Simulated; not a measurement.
Species: the samarium ion Sm3+. Configuration: [Xe] 4f5 (the NIST ground configuration).

Method: scalar-relativistic Kohn-Sham, LDA (Slater exchange, Perdew-Wang correlation), spin-unpolarised, spherical densities, finite nucleus; Fermi nuclear charge, rms radius 5.0819 fm; computed with a radial shooting solver on a logarithmic mesh with Libxc functionals.

Energy parts (Ry):
total: -20835.5767
kinetic: 22264.0604
electron-nucleus: -50600.2134
Hartree: 7954.5914
exchange-correlation: -454.0151

Orbitals (lengths in bohr, moments of r in powers of bohr; r(90%) holds 90 % of the orbital's charge):
orbital  occ.  eigenvalue (Ry)      <r>      <r^4>  r(90%)
1s          2        -3429.314  0.02276  1.321e-06  0.0411
2s          2        -562.4265  0.09708  0.0002126   0.150
2p          6        -502.2382  0.08550  0.0001574   0.139
3s          2        -125.0471   0.2553   0.008366   0.374
3p          6        -106.2248   0.2535   0.008739   0.379
3d         10        -80.66001   0.2311   0.007046   0.360
4s          2        -26.67296   0.5787     0.2079   0.831
4p          6        -20.47157   0.6124     0.2722   0.891
4d         10        -11.76126   0.6680     0.4359    1.00
4f          5         -2.40762   0.9043      2.796    1.54
5s          2         -5.24216    1.375      6.584    1.97
5p          6         -3.69011    1.583      12.00    2.30

The highest occupied level is 4f at -32.757 eV. The electron density at the nucleus is 5.545e+05 e/bohr^3 (large components only). The density falls to 0.001 e/bohr^3 at r = 3.31 bohr.

The run behind this took 0.17 s of wall time on one thread (processor not recorded).
